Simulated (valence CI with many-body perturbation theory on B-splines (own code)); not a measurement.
# Rn XIV: one-electron terms

Level of theory: configuration interaction combined with many-body perturbation theory (CI+MBPT): five valence electrons over a frozen Dirac-Fock core [Xe] 4f14, a basis of 7 s, 7 p, 8 d, 6 f, 4 g, 1 h functions for each j, with the one-electron correlation potential Σ1 (screened to all orders), the two-electron term Σ2, the three-electron term Σ3, Breit, model QED; selected single and double excitations, second order for the rest (own B-spline code, finite nucleus).

No measured spectrum was set against this ion. As an estimate, terms of the open shell hold to 2 to 4 % of their energy, and close levels can change places. Among the levels kept, up to 340 cm⁻¹ of a level comes from second order outside the variational space, and about a tenth of that is noise between levels of different J, which matters for small intervals. The list stops below the first excitations out of the core. Only levels of the ground parity were solved; by the run's estimate the other parity begins above the list, which can be wrong where configurations are misplaced.

These are the spectroscopic orbitals of the CI (the correlating ones are not listed), shaped by the core and the other valence electrons. h is the expectation value of the core's Dirac-Fock operator, without the valence repulsion; Σ1 is computed up to l = 3 at one energy for each symmetry, that of its lowest orbital but kept below the first core excitation, so for empty shells it is not the orbital's own correlation shift; Breit and QED include the response of the core.

| Orbital | h (hartree) | Σ1 (cm⁻¹) | Breit (cm⁻¹) | QED (cm⁻¹) | ⟨r⟩ (bohr) |
| --- | --- | --- | --- | --- | --- |
| 6s1/2 | -10.293 | -12036 | 1015 | 966 | 1.456 |
| 7s1/2 | -6.4317 | -4193 | 495 | 463 | 2.358 |
| 8s1/2 | -4.4196 | -2069 | 274 | 259 | 3.471 |
| 6p1/2 | -9.4535 | -10114 | 1509 | 39.8 | 1.548 |
| 7p1/2 | -6.0028 | -3871 | 763 | 20.8 | 2.489 |
| 8p1/2 | -4.1696 | -1987 | 432 | 12.1 | 3.644 |
| 6p3/2 | -8.9351 | -7829 | 711 | 99 | 1.649 |
| 7p3/2 | -5.7428 | -3198 | 375 | 52.6 | 2.608 |
| 8p3/2 | -4.0191 | -1687 | 249 | 30.8 | 3.786 |
| 5d3/2 | -13.42 | -16577 | 1319 | -304 | 0.9503 |
| 6d3/2 | -7.6183 | -5451 | 499 | -75.4 | 1.840 |
| 7d3/2 | -5.0446 | -2566 | 261 | -37.5 | 2.896 |
| 5d5/2 | -13.182 | -15462 | 564 | -185 | 0.9719 |
| 6d5/2 | -7.5206 | -5347 | 259 | -38.7 | 1.867 |
| 7d5/2 | -4.9929 | -2544 | 143 | -18.7 | 2.928 |
| 5f5/2 | -9.5055 | -20967 | -116 | -152 | 1.229 |
| 6f5/2 | -5.9664 | -6136 | -14.5 | -60.1 | 2.253 |
| 5f7/2 | -9.4634 | -19005 | -329 | -126 | 1.238 |
| 6f7/2 | -5.9439 | -5729 | -111 | -48.3 | 2.264 |
| 5g7/2 | -6.532 |  | -90.1 | -23.8 | 1.761 |
| 5g9/2 | -6.5345 |  | -105 | -22.3 | 1.759 |

Among the shells of the start configuration 5d5, Σ1 is largest in size for 5d3/2, where it is 0.56 % of h.

Lowest root of each symmetry, sizes in configuration state functions:

| J | Parity | Roots | Reference | Variational | Second order | Change by selected CI (cm⁻¹) | Change by second order (cm⁻¹) |
| --- | --- | --- | --- | --- | --- | --- | --- |
| 1/2 | even | 6 | 13 | 33065 | 1176416 | -16968 | -44 |
| 3/2 | even | 9 | 19 | 29223 | 2394053 | -16214 | -118 |
| 5/2 | even | 11 | 24 | 28532 | 3171403 | -14108 | -148 |
| 7/2 | even | 8 | 20 | 27228 | 3358399 | -15381 | -256 |
| 9/2 | even | 6 | 14 | 27645 | 3205617 | -15462 | -250 |
| 11/2 | even | 4 | 7 | 27837 | 3075974 | -14792 | -175 |
| 13/2 | even | 2 | 3 | 28154 | 1822534 | -14512 | -102 |

Time and hardware: the run behind this took 8.2 min of wall time on one thread of Arm Neoverse V2. The host was shared, so the time is rough.
